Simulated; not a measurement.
Reactions of `BSC`.

Program: an electronic-structure code. Geometries: PBE0-D4/def2-TZVP. ΔE: electronic, gas phase. CBS: MP2 limit from def2 TZ/QZ plus the TZ coupled-cluster correction, frozen cores. This one scheme is used for every species. def2 core potentials past Kr. For Ge, Sn outer-core shells are correlated without core-valence functions, which leaves a few kJ/mol of doubt a bond. Scalar relativity is left out up to krypton. Each species was taken in one conformer, which may not be the lowest. Close contacts that the SMILES don't draw, and that count in the energies: O···B 1.66 Å in `BC(O)O`; B···O 1.72 Å in `BOC(B)O`.

Question: Order these by ΔE at CCSD(T)/CBS, lowest first. (Best estimate.)
A. `BSC` + `CC[O][SnH3]` → `CCBSC` + `[OH][SnH3]`
B. `BSC` + `C[N]([GeH3])[SiH2]O` → `B[N](C)[GeH3]` + `CS[SiH2]O`
C. `BSC` + `BC(O)O` → `BOC(B)O` + CH₃SH
D. `BSC` + `C=CCN` → `BNCC=C` + CH₃SH

Answer: A (-0.80 eV), D (-0.58 eV), B (-0.43 eV), C (-0.14 eV).

Largest T1 diagnostic: 0.014, for `BOC(B)O`.

Wall times of runs on species here: PBE0-D4/def2-TZVP vibrational analysis (10 runs), 7.5 s to 3 min each. They ran on 2 to 4 threads of various AMD EPYC, Arm Neoverse and Intel Xeon processors (where recorded), plus one NVIDIA H100 GPU for one of the runs. Some shared hosts and GPUs; development build.
